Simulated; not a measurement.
`C[Si](C)(N)Cl` + H₂ → `C[SiH](N)Cl` + CH₄  (hydrogenolysis of the Si–C bond)

Isolated molecules relaxed with PBE0-D4/def2-TZVP; ΔE leaves out vibrations. CCSD(T)/CBS is the MP2 limit (def2-TZVPP, def2-QZVPP) plus CCSD(T) − MP2 in def2-TZVPP, frozen cores. This one scheme is used for every species. DFT in def2-TZVPP. Each species was taken in one conformer, which may not be the lowest.

CCSD(T)/CBS gives -3.9 kcal/mol.

Another level gave -4.1 kcal/mol. Which?
A. BHLYP/def2-TZVPP
B. BHLYP-D4/def2-TZVPP
C. revPBE-D4/def2-TZVPP
D. PBE0-D4/def2-TZVPP

D. PBE0-D4 -4.1, BHLYP -7.8, BHLYP-D4 -5.5, revPBE-D4 -2.3 kcal/mol.

Largest T1 diagnostic among the species: 0.009.

Leaving LDA and LC-ωPBE aside and taking each functional with its dispersion term where it has one, the values, not all of them listed here, spread over 3.6 kcal/mol, from B2PLYP to revPBE-D4. LDA lies +2.0 kcal/mol from PBE without D4. The D4 term adds +2.8 kcal/mol with B3LYP and +1.6 kcal/mol with PBE0; it sums over pairs of atoms, weighted by their polarisabilities, and B3LYP, whose exchange is more repulsive, gets the larger term.

B3LYP here is the variant with VWN-RPA as its local correlation; programs differ in this.

CCSD(T)/CBS has its own doubt, a few kJ/mol and more with outer-core shells, so smaller differences from it don't rank the levels.

Wall times of runs on species here (2 to 13 atoms): revPBE-D4/def2-TZVPP single point (4 runs), 0.1 to 2.9 s each on 2 to 4 threads; PBE0-D4/def2-TZVP vibrational analysis (4 runs), 0.15 s to 4.1 min each on 2 to 4 threads, plus one NVIDIA H100 GPU for one of the runs. They ran on AMD EPYC 7R13 or Arm Neoverse V1 (where recorded). Some hosts and some GPUs were shared, so the times are rough. The program was a development build.
